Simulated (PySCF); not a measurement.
Choosing a molecule for a target property.

Species are written as SMILES; each is one conformer at its optimised geometry, gas phase, non-relativistic unless stated. Electronic properties by PySCF.

Dipoles, sizes and rotational constants follow the conformer. The torsions of the flexible species, by atom-mapped SMILES:
- `[CH3:1][CH2:2][Si@H:3]([Cl:4])[SiH2:5][SiH2:6][NH:7][CH3:8]`: C1–C2–Si3–Cl4 -179°, C2–Si3–Si5–Si6 140°, Si3–Si5–Si6–N7 152°, Si5–Si6–N7–C8 -58°
- `[CH3:1][C:2]1=[C:3]([CH3:4])[P:5]1(=[O:6])[CH:7]1[CH2:8][CH2:9][CH2:10]1`: C3–P5–C7–C8 84°
- `[CH3:1][C:2]([CH3:3])([CH3:4])[c:5]1[cH:6][n:7][s:8][n:9]1`: C1–C2–C5–C6 60°
- `[CH3:1][c:2]1[cH:3][p:4][c:5]([C:6]([CH3:7])([CH3:8])[CH3:9])[o:10]1`: P4–C5–C6–C7 59°
- `[CH2:1]=[CH:2][P:3](=[O:4])([CH:5]=[CH2:6])[CH:7]1[CH2:8][CH2:9][CH2:10]1`: C1–C2–P3–O4 -1°, C2–P3–C5–C6 -125°, C2–P3–C7–C8 76°

**Question.** Wanted: dipole moment above 4 D (PBE0/pcSseg-1) and HOMO energy above -7.6 eV (PBE0/pcSseg-1), at GFN2-xTB geometries. Which candidate meets both?
A. `[SiH2]([SiH2][Si@@H](Cl)CC)NC`
B. `CC1=C(C)P1(=O)C1CCC1`
C. `CC(C)(C)c1cnsn1`
D. `Cc1cpc(C(C)(C)C)o1`
E. `C[C@@H]1[SiH2]C=C1C#CCF`
F. `C=CP(=O)(C=C)C1CCC1`

**Answer.** B. Computed values:
| species | dipole moment | HOMO energy |
| --- | --- | --- |
| C[C@@H]1[SiH2]C=C1C#CCF | 1.43 D | -7.04 eV |
| Cc1cpc(C(C)(C)C)o1 | 1.69 D | -6.19 eV |
| CC(C)(C)c1cnsn1 | 2.08 D | -7.67 eV |
| [SiH2]([SiH2][Si@@H](Cl)CC)NC | 2.72 D | -6.62 eV |
| C=CP(=O)(C=C)C1CCC1 | 3.31 D | -7.51 eV |
| CC1=C(C)P1(=O)C1CCC1 | 4.52 D | -6.83 eV |

**Question.** Wanted: HOMO–LUMO gap below 5.8 eV (PBE0/pcSseg-1) and smallest rotational constant below 0.83 GHz (GFN2-xTB), at GFN2-xTB geometries. Which candidate meets both?
A. `C[C@@H]1[SiH2]C=C1C#CCF`
B. `Cc1cpc(C(C)(C)C)o1`
C. `CC(C)(C)C1=NSN=C1`
D. `CC1=C(C)P1(=O)C1CCC1`
E. `CC[Si@@H]([SiH2][SiH2]NC)Cl`

**Answer.** B. Computed values:
| species | HOMO–LUMO gap | smallest rotational constant |
| --- | --- | --- |
| Cc1cpc(C(C)(C)C)o1 | 5.66 eV | 0.691 GHz |
| C[C@@H]1[SiH2]C=C1C#CCF | 5.88 eV | 0.500 GHz |
| CC[Si@@H]([SiH2][SiH2]NC)Cl | 6.05 eV | 0.364 GHz |
| CC(C)(C)C1=NSN=C1 | 6.36 eV | 0.870 GHz |
| CC1=C(C)P1(=O)C1CCC1 | 6.78 eV | 0.799 GHz |

Run times: 6 timed runs behind this (PBE0/pcSseg-1 NMR shielding; inputs of 18 to 23 atoms) needed 42 s to 1.9 min of wall time each (median 64 s), on one thread of various Arm Neoverse and Intel Xeon processors (where recorded). Some hosts were shared with other jobs, which can slow a run.
